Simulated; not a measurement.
Program: an electronic-structure code.

Input file:

```yaml
crystal:
  periodic: [false, false, false]
  atoms:
    - { symbol: F, position_ang: [-0.466835, -2.056081, -1.136404] }
    - { symbol: Si, position_ang: [-0.831792, -0.69342, -0.333445] }
    - { symbol: Se, position_ang: [-0.258012, 1.269287, -1.354282] }
    - { symbol: Si, position_ang: [0.793854, 0.581454, 0.554688] }
    - { symbol: F, position_ang: [2.352807, 0.155064, 0.404237] }
    - { symbol: H, position_ang: [-2.243606, -0.822366, 0.101706] }
    - { symbol: H, position_ang: [0.714884, 1.498062, 1.7178] }
basis:
  gaussian: { orbitals: def2-SVP }
hamiltonian:
  xc: pbe0
neb:
  order_check: false
  images: 5
  f_tol: 0.05
  max_iterations: 8
  spring: 50.0
  final_atoms:
    - { symbol: F, position_ang: [-0.466835, -2.056081, -1.136404] }
    - { symbol: Si, position_ang: [-0.831792, -0.69342, -0.333445] }
    - { symbol: Se, position_ang: [-0.258012, 1.269287, -1.354282] }
    - { symbol: Si, position_ang: [0.793854, 0.581454, 0.554688] }
    - { symbol: F, position_ang: [2.352807, 0.155064, 0.404237] }
    - { symbol: H, position_ang: [-2.243606, -0.822366, 0.101706] }
    - { symbol: H, position_ang: [0.714884, 1.498062, 1.7178] }
  initial_path: idpp
```

Run as:

```bash
$ dft run input.yaml --threads 2 --pin off --max-ram 3072MiB --backend cpu --events-out ev --progress --plain --runs-dir out
```

Q: Does this input run?

A: The program refused the input.

```
Error: invalid value for `neb.final_atoms`: is identical to crystal.atoms — the two endpoints must differ for a path to exist
```

Time and hardware: the PBE0/def2-SVP path search behind this (7 atoms in its input) lasted 0.02 s of wall time on 2 threads of AMD EPYC 9R45 (Zen 5). The host was shared with other jobs. The program was a development build.
